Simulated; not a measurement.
`C[Se][SiH2]N` + `N[SiH](S)Cl` → `N[SiH2]S[SiH](N)Cl` + `C[SeH]`  (ligand exchange at the Si–Se bond)

Isolated molecules relaxed with PBE0-D4/def2-TZVP; ΔE leaves out vibrations. CCSD(T)/CBS adds triple-zeta CCSD(T) − MP2 to the extrapolated MP2 energy (def2 sets, frozen cores). Functionals use def2-TZVPP. For Se outer-core shells are correlated without core-valence functions, which leaves a few kJ/mol of doubt a bond. Scalar relativity is left out up to krypton. Each species was taken in one conformer, which may not be the lowest.

`C[Se][SiH2]N`:

Z-matrix (Å, degrees):
```
C
Se 1 1.957
H 1 1.088 2 110.0
H 1 1.088 2 106.9 3 118.8
H 1 1.088 2 110.2 3 -122.2
Si 2 2.275 1 96.7 3 56.5
N 6 1.712 2 116.1 1 -60.5
H 6 1.484 2 102.8 1 177.6
H 6 1.486 2 110.1 1 58.5
H 7 1.007 6 121.8 2 -54.0
H 7 1.006 6 120.4 2 97.0
```

`N[SiH](S)Cl`:

Cartesian coordinates in Å:
```
N 0.131 1.127 0.853
Si 0.285 -0.102 -0.302
S -0.483 -1.852 0.624
Cl -0.743 0.178 -2.076
H 0.694 1.960 0.797
H -0.741 1.288 1.331
H 1.707 -0.174 -0.694
H -0.850 -2.425 -0.533
```

`N[SiH2]S[SiH](N)Cl`:

Z-matrix (Å, degrees):
```
Si
S 1 2.172
N 1 1.706 2 117.3
H 1 1.481 2 108.0 3 123.0
H 1 1.482 2 102.5 3 -119.6
Si 2 2.107 1 98.4 3 -46.5
H 3 1.009 1 117.1 2 69.3
H 3 1.008 1 119.0 2 -67.8
N 6 1.710 2 109.5 1 -36.8
Cl 6 2.063 2 114.2 1 79.9
H 6 1.480 2 106.6 1 -164.9
H 9 1.008 6 119.5 2 166.0
H 9 1.008 6 119.3 2 -50.5
```

`C[SeH]`:

Z-matrix (Å, degrees):
```
C
Se 1 1.949
H 1 1.088 2 110.6
H 1 1.087 2 110.6 3 -123.3
H 1 1.089 2 106.0 3 118.4
H 2 1.468 1 95.4 3 61.7
```

(1) Is it downhill or uphill in electronic energy at CCSD(T)/CBS, and by how much? (Best estimate.)

(2) What do these levels give: ωB97M-V, PBE0, MP2/def2-TZVPP, CCSD/def2-TZVPP, HF/def2-QZVPP, HF/CBS(def2)? (Estimate.)

Largest T1 diagnostic among the species: 0.011.

Results:

(1) Computed: Downhill: ΔE = -6.3 kJ/mol.

(2) The calculation gave: ωB97M-V -10.8, PBE0 -3.5, MP2/def2-TZVPP -10.3, CCSD/def2-TZVPP -7.8, HF/def2-QZVPP -0.5, HF/CBS(def2) -0.4 kJ/mol.

The D4 term adds −10.3 kJ/mol with B3LYP and −6.0 kJ/mol with PBE0; it sums over pairs of atoms, weighted by their polarisabilities, and B3LYP, whose exchange is more repulsive, gets the larger term. In def2-TZVPP, CCSD(T) changes the Hartree–Fock value by −8.6 kJ/mol (the triples alone add −1.9 kJ/mol) and MP2 changes it by −9.2 kJ/mol.

B3LYP here is the variant with VWN-RPA as its local correlation; programs differ in this.

Wall-clock times of runs on species here (6 to 13 atoms): PBE0-D4/def2-TZVPP single point (4 runs), 1.5 to 4 s each on 2 to 4 threads, plus one NVIDIA H100 GPU for one of the runs; wB97M-V/def2-TZVPP single point (4 runs), 7 to 15 s each on 2 to 4 threads, plus one NVIDIA H100 GPU for one of the runs; PBE0-D4/def2-TZVP relaxation (4 runs), 9.5 to 59 s each on 2 to 4 threads, plus one NVIDIA H100 GPU for one of the runs; PBE0-D4/def2-TZVP vibrational analysis (3 runs), 43 s to 2.2 min each on 2 to 4 threads. They ran on AMD EPYC 7R13 or Arm Neoverse V2 (where recorded). Some hosts and some GPUs were shared with other jobs. The program was a development build.
